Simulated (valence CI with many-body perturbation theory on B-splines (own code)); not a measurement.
**Es XCIII: electric-dipole lines**

Level of theory: valence CI with perturbative core correlation (CI+MBPT): five valence electrons over a frozen Dirac-Fock core [He], a basis of 9 s, 9 p, 8 d, 6 f, 3 g, 1 h functions for each j, with the one-electron correlation potential Σ1 (screened to all orders), the two-electron term Σ2, the three-electron term Σ3, Breit, model QED; selected single and double excitations, second order for the rest (own B-spline code, finite nucleus).

The last digits are not significant, and no measured levels were compared; by estimate large intervals hold to a few tenths of a per cent, small ones and those within an open d or f shell to about a per cent. Among the levels kept, up to 1500 cm⁻¹ of a level comes from second order outside the variational space, and about a tenth of that is noise between levels of different J, which matters for small intervals.

Lines 51 to 100 of 280 in falling wavelength, among levels below 1773.4 Ry, chosen from the strongest by gf and those to the six lowest levels. Wavelengths and rates use the calculated energies. Electric multipoles are in the length gauge, E1 and E2 with the static RPA response of the core. Weak lines are less certain than strong ones. Lines between different terms over intervals too small for the method are left out, as are lines whose strength nearly cancels. Where a level lies close to another of its J and parity, the split of strength between their lines is uncertain. The highest levels of a list are the least certain.

Levels are named by their leading jj configuration (3d3/2^4 stands for four electrons in 3d with j = 3/2), which in mixed levels can hold well under half, so a name can repeat and another be missing. Letters in brackets count levels of one name in rising energy.

| λ vac (nm) | Upper | Lower | A (s⁻¹) | S (a.u.) with core polarisation | S without |
| --- | --- | --- | --- | --- | --- |
| 0.6737 | (2s 2p1/2^2 2p3/2 3d3/2) J=1/2 [a] | (2s 2p1/2^2 2p3/2 3p1/2) J=3/2 [a] | 2.29e+13 | 6.91e-03 | 6.91e-03 |
| 0.6737 | (2s^2 2p1/2 2p3/2 3d3/2) J=3/2 [a] | (2s^2 2p1/2 2p3/2 3p1/2) J=1/2 | 1.24e+13 | 7.48e-03 | 7.48e-03 |
| 0.6734 | (2s 2p1/2^2 2p3/2 3p3/2) J=5/2 [b] | (2s 2p1/2^2 2p3/2 3s) J=3/2 [b] | 2.83e+13 | 2.56e-02 | 2.56e-02 |
| 0.6721 | (2s 2p1/2^2 2p3/2 3d3/2) J=1/2 [b] | (2s 2p1/2^2 2p3/2 3p1/2) J=1/2 | 2.00e+13 | 5.98e-03 | 5.98e-03 |
| 0.6714 | (2s^2 2p1/2 2p3/2 3p3/2) J=1/2 [a] | (2s^2 2p1/2 2p3/2 3s) J=1/2 | 2.02e+13 | 6.04e-03 | 6.04e-03 |
| 0.6711 | (2s 2p1/2^2 2p3/2 3p3/2) J=7/2 | (2s 2p1/2^2 2p3/2 3s) J=5/2 | 2.21e+13 | 2.64e-02 | 2.64e-02 |
| 0.6709 | (2s^2 2p1/2 2p3/2 3d5/2) J=3/2 [a] | (2s 2p1/2^2 2p3/2 3s) J=3/2 [a] | 3.65e+12 | 2.18e-03 | 2.18e-03 |
| 0.6706 | (2s 2p1/2^2 2p3/2 3p3/2) J=5/2 [a] | (2s 2p1/2^2 2p3/2 3s) J=3/2 [a] | 9.00e+12 | 8.04e-03 | 8.04e-03 |
| 0.6701 | (2s^2 2p1/2 2p3/2 3p3/2) J=3/2 [a] | (2s^2 2p1/2 2p3/2 3s) J=5/2 | 3.88e+12 | 2.30e-03 | 2.30e-03 |
| 0.6698 | (2s^2 2p1/2 2p3/2 3p3/2) J=3/2 [a] | (2s^2 2p1/2 2p3/2 3s) J=1/2 | 7.47e+12 | 4.43e-03 | 4.43e-03 |
| 0.6692 | (2s^2 2p1/2 2p3/2 3p3/2) J=7/2 | (2s^2 2p1/2 2p3/2 3s) J=5/2 | 3.25e+13 | 3.84e-02 | 3.84e-02 |
| 0.6691 | (2s^2 2p1/2 2p3/2 3d3/2) J=1/2 [a] | (2s^2 2p1/2 2p3/2 3p1/2) J=1/2 | 2.03e+13 | 6.00e-03 | 6.00e-03 |
| 0.6677 | (2s^2 2p1/2 2p3/2 3p3/2) J=5/2 [a] | (2s^2 2p1/2 2p3/2 3s) J=3/2 [a] | 3.19e+13 | 2.81e-02 | 2.81e-02 |
| 0.6670 | (2s^2 2p1/2 2p3/2 3d3/2) J=5/2 [b] | (2s^2 2p1/2 2p3/2 3p1/2) J=5/2 | 7.08e+12 | 6.22e-03 | 6.22e-03 |
| 0.6649 | (2s 2p1/2^2 2p3/2 3p3/2) J=1/2 [a] | (2s 2p1/2^2 2p3/2 3s) J=3/2 [a] | 2.67e+13 | 7.74e-03 | 7.74e-03 |
| 0.6646 | (2s^2 2p1/2 2p3/2 3d3/2) J=3/2 [b] | (2s^2 2p1/2 2p3/2 3p1/2) J=5/2 | 4.86e+12 | 2.82e-03 | 2.82e-03 |
| 0.6645 | (2s^2 2p1/2 2p3/2 3p3/2) J=3/2 [a] | (2s^2 2p1/2 2p3/2 3s) J=3/2 [a] | 3.09e+12 | 1.79e-03 | 1.79e-03 |
| 0.6644 | (2s^2 2p1/2 2p3/2 3d5/2) J=5/2 [b] | (2s 2p1/2^2 2p3/2 3s) J=3/2 [a] | 2.21e+12 | 1.92e-03 | 1.92e-03 |
| 0.6637 | (2s^2 2p1/2 2p3/2 3d3/2) J=5/2 [b] | (2s^2 2p1/2 2p3/2 3p1/2) J=3/2 [a] | 1.90e+12 | 1.64e-03 | 1.64e-03 |
| 0.6633 | (2s 2p1/2^2 2p3/2 3p3/2) J=3/2 [b] | (2s 2p1/2^2 2p3/2 3s) J=3/2 [b] | 1.48e+13 | 8.52e-03 | 8.52e-03 |
| 0.6624 | (2s 2p1/2^2 2p3/2 3p3/2) J=3/2 [a] | (2s 2p1/2^2 2p3/2 3s) J=5/2 | 5.64e+12 | 3.24e-03 | 3.24e-03 |
| 0.6619 | (2s^2 2p1/2^2 3p3/2) J=3/2 | (2s^2 2p1/2^2 3s) J=1/2 | 3.38e+13 | 1.94e-02 | 1.94e-02 |
| 0.6614 | (2s^2 2p1/2 2p3/2 3d3/2) J=3/2 [b] | (2s^2 2p1/2 2p3/2 3p1/2) J=3/2 [a] | 4.19e+12 | 2.39e-03 | 2.39e-03 |
| 0.6599 | (2s^2 2p1/2 2p3/2 3p3/2) J=3/2 [b] | (2s^2 2p1/2 2p3/2 3s) J=3/2 [b] | 8.06e+12 | 4.57e-03 | 4.57e-03 |
| 0.6599 | (2s^2 2p1/2 2p3/2 3d5/2) J=7/2 [a] | (2s 2p1/2^2 2p3/2 3s) J=5/2 | 1.04e+13 | 1.17e-02 | 1.17e-02 |
| 0.6574 | (2s^2 2p1/2 2p3/2 3p3/2) J=5/2 [b] | (2s^2 2p1/2 2p3/2 3s) J=3/2 [b] | 1.69e+13 | 1.42e-02 | 1.42e-02 |
| 0.6571 | (2s 2p1/2^2 2p3/2 3p3/2) J=3/2 [b] | (2s 2p1/2^2 2p3/2 3s) J=1/2 | 1.88e+13 | 1.05e-02 | 1.05e-02 |
| 0.6558 | (2s^2 2p1/2 2p3/2 3d3/2) J=1/2 [b] | (2s^2 2p1/2 2p3/2 3p1/2) J=3/2 [a] | 7.24e+12 | 2.02e-03 | 2.02e-03 |
| 0.6557 | (2s^2 2p1/2 2p3/2 3p3/2) J=3/2 [b] | (2s^2 2p1/2 2p3/2 3s) J=5/2 | 3.00e+12 | 1.67e-03 | 1.67e-03 |
| 0.6555 | (2s^2 2p1/2 2p3/2 3p3/2) J=3/2 [b] | (2s^2 2p1/2 2p3/2 3s) J=1/2 | 1.16e+13 | 6.46e-03 | 6.46e-03 |
| 0.6542 | (2s 2p1/2^2 2p3/2 3p3/2) J=1/2 [b] | (2s 2p1/2^2 2p3/2 3s) J=1/2 | 2.70e+13 | 7.47e-03 | 7.48e-03 |
| 0.6541 | (2s 2p1/2^2 2p3/2 3p3/2) J=5/2 [a] | (2s 2p1/2^2 2p3/2 3s) J=5/2 | 1.18e+13 | 9.79e-03 | 9.79e-03 |
| 0.6532 | (2s^2 2p1/2 2p3/2 3p3/2) J=5/2 [b] | (2s^2 2p1/2 2p3/2 3s) J=5/2 | 1.74e+13 | 1.44e-02 | 1.44e-02 |
| 0.6503 | (2s^2 2p1/2 2p3/2 3p3/2) J=3/2 [b] | (2s^2 2p1/2 2p3/2 3s) J=3/2 [a] | 1.28e+13 | 6.96e-03 | 6.96e-03 |
| 0.6483 | (2s^2 2p1/2 2p3/2 3d5/2) J=5/2 [b] | (2s 2p1/2^2 2p3/2 3s) J=5/2 | 3.97e+12 | 3.21e-03 | 3.21e-03 |
| 0.6441 | (2s^2 2p1/2 2p3/2 3p3/2) J=1/2 [b] | (2s^2 2p1/2 2p3/2 3s) J=3/2 [b] | 2.77e+13 | 7.31e-03 | 7.31e-03 |
| 0.6398 | (2s^2 2p1/2 2p3/2 3p3/2) J=1/2 [b] | (2s^2 2p1/2 2p3/2 3s) J=1/2 | 9.72e+12 | 2.51e-03 | 2.51e-03 |
| 0.6325 | (2s 2p1/2^2 2p3/2 3p3/2) J=5/2 [b] | (2s 2p1/2^2 2p3/2 3s) J=3/2 [a] | 3.68e+12 | 2.75e-03 | 2.76e-03 |
| 0.2421 | (2s^2 2p3/2^3) J=3/2 | (2s 2p1/2^2 2p3/2^2) J=1/2 | 3.18e+11 | 8.89e-06 | 8.90e-06 |
| 0.2355 | (2s^2 2p1/2^2 4p1/2) J=1/2 | (2s^2 2p1/2^2 3d3/2) J=3/2 | 1.04e+14 | 1.34e-03 | 1.34e-03 |
| 0.2345 | (2s^2 2p3/2^3) J=3/2 | (2s 2p1/2^2 2p3/2^2) J=5/2 | 3.57e+11 | 9.09e-06 | 9.10e-06 |
| 0.2329 | (2s^2 2p1/2^2 4s) J=1/2 | (2s^2 2p1/2^2 3p3/2) J=3/2 | 2.86e+14 | 3.57e-03 | 3.57e-03 |
| 0.2223 | (2s^2 2p1/2^2 4p3/2) J=3/2 | (2s^2 2p1/2^2 3d5/2) J=5/2 | 4.42e+13 | 9.57e-04 | 9.57e-04 |
| 0.2133 | (2s^2 2p1/2^2 4f5/2) J=5/2 | (2s^2 2p1/2^2 3d5/2) J=5/2 | 6.36e+13 | 1.83e-03 | 1.83e-03 |
| 0.2107 | (2s 2p1/2^2 2p3/2 3d3/2) J=7/2 | (2s^2 2p1/2^2 3d5/2) J=5/2 | 3.88e+14 | 1.43e-02 | 1.43e-02 |
| 0.2105 | (2s^2 2p1/2^2 4f7/2) J=7/2 | (2s^2 2p1/2^2 3d5/2) J=5/2 | 5.97e+14 | 2.20e-02 | 2.20e-02 |
| 0.2018 | (2s^2 2p1/2^2 4d3/2) J=3/2 | (2s^2 2p1/2^2 3p3/2) J=3/2 | 9.14e+13 | 1.48e-03 | 1.48e-03 |
| 0.1999 | (2s^2 2p1/2^2 4f5/2) J=5/2 | (2s^2 2p1/2^2 3d3/2) J=3/2 | 8.87e+14 | 2.10e-02 | 2.10e-02 |
| 0.1992 | (2s 2p1/2 2p3/2^3) J=3/2 [a] | (2s^2 2p1/2 2p3/2^2) J=1/2 | 1.54e+12 | 2.40e-05 | 2.40e-05 |
| 0.1975 | (2s 2p1/2^2 2p3/2^2) J=5/2 | (2s^2 2p1/2^2 2p3/2) J=3/2 | 6.59e+13 | 1.50e-03 | 1.50e-03 |

Timing: the calculation behind this took 3 min on one thread of Arm Neoverse V1. The host was shared, so the time is rough.
